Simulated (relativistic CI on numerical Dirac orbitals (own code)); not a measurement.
**Inner-shell lines of Rg83+**

Computed by Dirac-Coulomb-Breit CI, separate exchange-only KLI orbitals for each configuration, model QED, unscaled Slater integrals (own radial code, finite nucleus).

Configurations in the expansion (outside the closed core 1s2 2s2 3s2 3p6 3d10): 2p6, 2p5 4s, 2p5 4d. Levels of other configurations are missing.

The table holds the strongest lines. The upper levels have an inner-shell vacancy. Auger decay, open to those above the ionisation limit, is not computed, and radiative decays to configurations outside the model are missing too. Absolute energies can be off by a few tenths of a per cent, so close lines can change order. LS names give the leading component, which can be well under half, for lower levels too. Brackets number the levels in order of energy.

```csv
E (eV),Upper,Lower,A (s⁻¹),gA (s⁻¹)
24863.0,2p5 4s 1P°_1 [3],2p6 1S_0 [1],3.45e+14,1.04e+15
26278.7,2p5 4d 3P°_1 [6],2p6 1S_0 [1],2.89e+14,8.67e+14
26469.4,2p5 4d 1P°_1 [11],2p6 1S_0 [1],3.93e+15,1.18e+16
35093.1,2p5 4s 3P°_1 [12],2p6 1S_0 [1],9.75e+13,2.92e+14
36521.6,2p5 4d 3D°_1 [15],2p6 1S_0 [1],3.15e+15,9.46e+15
```

Cost: the run behind this took 0.37 s on one thread (processor not recorded).
